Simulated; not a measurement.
The astatine ion At72+, 13 electrons, occupied as [Ne] 3s2 3p1.

All-electron calculation, non-relativistic Kohn-Sham, LDA (Slater exchange, Perdew-Wang correlation), spin-unpolarised, spherical densities, point nucleus; relativity is left out, which matters for an element this heavy. Program: a radial shooting solver on a logarithmic mesh with Libxc functionals.

Energy parts (hartree):
| part | energy |
|---|---|
| total | -14681.4102 |
| kinetic | 14679.9858 |
| electron-nucleus | -30308.1359 |
| Hartree | 1094.2421 |
| exchange-correlation | -147.5022 |

Orbitals (lengths in bohr, moments of r in powers of bohr; <r^-3> diverges for s and p1/2):
orbital,occ.,eigenvalue (hartree),<1/r>,<r^-3>,<r^2>
1s,2,-3364.506,84.43,-,0.0004232
2s,2,-756.3311,20.23,-,0.006354
2p,6,-740.7894,20.22,22530,0.004659
3s,2,-318.3986,8.647,-,0.03345
3p,1,-312.6519,8.606,6111,0.02995

The highest occupied level is 3p at -8507.7 eV. The electron density at the nucleus is 4.42e+05 e/bohr^3. The density falls to 0.001 e/bohr^3 at r = 0.49 bohr. Summed over all electrons, <r^2> = 0.1384 bohr^2, which gives a Langevin (diamagnetic) susceptibility term of -0.11 x 10^-6 cm^3/mol. Virial ratio -V/T = 2.00010.

Cost: the run behind this took 0.05 s of wall time on one thread (processor not recorded).
